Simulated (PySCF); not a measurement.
## [C4H4N2Si]+: g tensor and hyperfine couplings

C4H4N2Si (charge +1 and doublet state).
Geometry (GFN2-xTB, Å), atoms numbered from 1 in this order:
```xyz
11
C4H4N2Si angstrom
N      2.7460    0.7811   -1.5822
C      1.7856    0.4770   -1.0284
C      0.6455    0.0508   -0.3748
C      0.2209   -1.2113   -0.1447
C     -1.0261   -1.2220    0.5805
N     -1.5047   -0.0850    0.8717
Si    -0.6773    1.3784    0.4036
H      0.7522   -2.0979   -0.4634
H     -1.5400   -2.1338    0.8711
H     -1.3455    2.0408   -0.7012
H     -0.0511    2.0246    1.5419
```

The species is `C1=N[SiH2][C+]([CH]1)C#N` [radical] (charge +1).

Computed, not measured: UKS B3LYP, pcH-1 on C H N Si, non-relativistic, mean-field spin-orbit, GIAO (PySCF 2.14.0). Isolated species at its GFN2-xTB geometry, gas phase. A GFN2-xTB geometry isn't a minimum of the functional, and hyperfine couplings can be far from their values at a DFT geometry, by a factor of two or more for some ions and for spin on atoms past the first row. Stability of the SCF solution: not tested.

```
g1, g2, g3                      : 2.00172, 2.00486, 2.00622
g_iso                           : 2.00427
Form of g                       : rhombic: the two nearest values differ by 30 % of g3 − g1
⟨S²⟩                            : 0.7609 (exact 0.7500)
α and β electrons               : 28, 27
HOMO–LUMO gap, α and β orbitals : 4.43, 1.99 eV
Basis functions                 : 225
```

Hyperfine couplings atom by atom, in G; T1 to T3 are the principal values of the dipolar part (MHz turned into gauss with g_iso; 10 G = 1 mT):

```
atom  isotope  a_iso  of which spin–orbit     T1     T2    T3  Mulliken spin population
  N1      14N    0.7                  0.0   -2.1   -1.7   3.9                      0.10
  C2      13C   -0.2                  0.0   -1.9   -0.3   2.2                     -0.03
  C3      13C   19.0                  0.0   -6.3   -3.2   9.5                      0.09
  C4      13C    9.6                  0.0   -2.8   -2.5   5.3                      0.09
  C5      13C   -4.2                  0.0   -5.2    0.8   4.4                     -0.09
  N6      14N   30.9                  0.0  -13.6  -10.5  24.1                      0.78
 Si7     29Si    6.0                  0.0   -8.2    2.5   5.7                      0.01
  H8       1H   -1.7                  0.0   -1.8   -0.7   2.5                      0.00
  H9       1H   44.3                  0.0   -2.6   -1.7   4.2                      0.05
 H10       1H   -0.3                  0.0   -1.4   -0.7   2.1                      0.00
 H11       1H   -0.3                  0.0   -1.4   -0.7   2.1                      0.00
```

Largest spin populations (Mulliken): N6 (+0.78), N1 (+0.10), C3 (+0.09) and C5 (-0.09). N6 is the only atom above +0.15. The positive populations add up to 1.13 and the negative ones to -0.13, together 2S = 1.

C4, the radical centre as drawn in `N#C[C+]1[CH]C=N[SiH2]1`, holds a spin population of +0.09 out of 1.

Axes: g1 points within 8° of the N6–Si7 bond.

Under fast tumbling the dipolar parts average out, and these isotropic splittings remain: 1 × 1H (H9, I = 1/2, 2 lines) with 4.43 mT, 1 × 14N (N6, I = 1, 3 lines) with 3.09 mT, 1 × 1H (H8, I = 1/2, 2 lines) with 0.17 mT, 1 × 14N (N1, I = 1, 3 lines) with 0.07 mT and 2 × 1H (H10/H11, I = 1/2, 3 lines) with 0.03 mT.

Nuclei that the bonding pattern makes equivalent are averaged, as if the motion that swaps them (rotation, inversion, ring flip) were fast.

The 13C coupling of C3 (53.2 MHz) shows only in satellite lines or after enrichment, since that isotope makes up about 1.07 % of natural carbon.

The 29Si coupling of Si7 (16.7 MHz) shows only in satellite lines or after enrichment, since that isotope makes up about 4.7 % of natural silicon.

The spin density at the nucleus, in bohr⁻³, is negative for Si7 (-0.0189), C5 (-0.0106) and H8 (-0.0010), for instance. A restricted open-shell determinant has no negative spin density anywhere; here it arises because α and β orbitals differ (spin polarisation).

Hardware: one thread of an Arm Neoverse V1 (shared host). Cost: 56 s of wall time (with the writing of density and orbital grids), 0.87 GiB resident at most.
